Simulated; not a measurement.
Cost and result for the atomization energy of C$_{3}$H$_{8}$BClFN, SMILES `CC(C)NB(F)Cl` (15 atoms, 14 bonds).

Cartesian coordinates in Å:
```
C 0.337 -0.107 -1.619
C 0.354 -0.130 -0.099
C 0.343 -1.550 0.444
N -0.761 0.632 0.435
B -0.742 1.752 1.250
F -1.887 2.312 1.638
Cl 0.760 2.495 1.814
H -0.571 -0.581 -2.004
H 0.372 0.918 -1.993
H 1.193 -0.652 -2.024
H 1.261 0.370 0.248
H -0.567 -2.076 0.136
H 0.382 -1.548 1.535
H 1.198 -2.116 0.068
H -1.671 0.281 0.170
```

Total charge 0; spin multiplicity 1. The geometry is a stationary point of PBE0-D4/def2-TZVP. It is one conformer, not always the lowest. Program: an electronic-structure code. All runs use 2 threads of an AMD EPYC 7R13 on a shared host and a share of an NVIDIA H100 80 GB. Times are those of one run each, without the atoms' runs, and a repeat can differ threefold. Electronic energies, without spin–orbit coupling; frozen cores. CCSD(T)/CBS adds CCSD(T) − MP2 in def2-TZVPP to the MP2 limit, and its time is that of the two runs behind it. T1 = 0.010. B3LYP takes the VWN-RPA correlation (the form of Gaussian; ORCA's B3LYP/G).

CCSD(T)/CBS is a level of theory with its own doubt, some kJ/mol a heavy atom from the limit and from the frozen cores, so smaller differences don't rank the functionals.

```
                             level  functions  wall time
                PBE0-D4/def2-TZVPP        340      2.3 s
                ωB97X-V/def2-TZVPP        340      2.5 s
r2SCAN-D4/def2-TZVPP (with forces)        340      2.6 s
                 B2PLYP/def2-TZVPP        340      2.8 s
  ωB97M-V/def2-TZVPP (with forces)        340      3.5 s
   PBE-D4/def2-TZVPP (with forces)        340      3.7 s
 B3LYP-D4/def2-TZVPP (with forces)        340      4.2 s
                    MP2/def2-QZVPP        652      4.4 s
                CCSD(T)/def2-TZVPP        340       10 s
                 CCSD(T)/CBS(def2)          –       14 s
```

(1) What atomization energy does each give, and how far from CCSD(T)/CBS? (Best estimate.)

Results:

(1) The calculation gave: 
```tsv
level	atomization (kcal/mol)	difference from CCSD(T)/CBS	per bond
PBE0-D4/def2-TZVPP	1464.6	13.3	1.0
ωB97X-V/def2-TZVPP	1456.9	5.6	0.4
r2SCAN-D4/def2-TZVPP (with forces)	1459.2	7.9	0.6
B2PLYP/def2-TZVPP	1440.9	-10.4	-0.7
ωB97M-V/def2-TZVPP (with forces)	1460.7	9.4	0.7
PBE-D4/def2-TZVPP (with forces)	1488.0	36.7	2.6
B3LYP-D4/def2-TZVPP (with forces)	1454.9	3.6	0.3
MP2/def2-QZVPP	1466.0	14.7	1.1
CCSD(T)/def2-TZVPP	1417.4	-33.9	-2.4
CCSD(T)/CBS(def2)	1451.3	0.0	0.0
```

In def2-TZVPP, CCSD(T) changes the Hartree–Fock value by +331.4 kcal/mol (the triples alone add +20.3 kcal/mol) and MP2 changes it by +360.1 kcal/mol; breaking electron pairs costs correlation energy, which Hartree–Fock lacks. From PBE to PBE0 (25 % exact exchange), in def2-TZVPP and without D4, the atomization energy moves by −22.2 kcal/mol: exact exchange takes away binding that semilocal exchange gives to molecules. The D4 term adds +12.5 kcal/mol with B3LYP and +6.7 kcal/mol with PBE0; it sums over pairs of atoms, weighted by their polarisabilities, and B3LYP, whose exchange is more repulsive, gets the larger term.
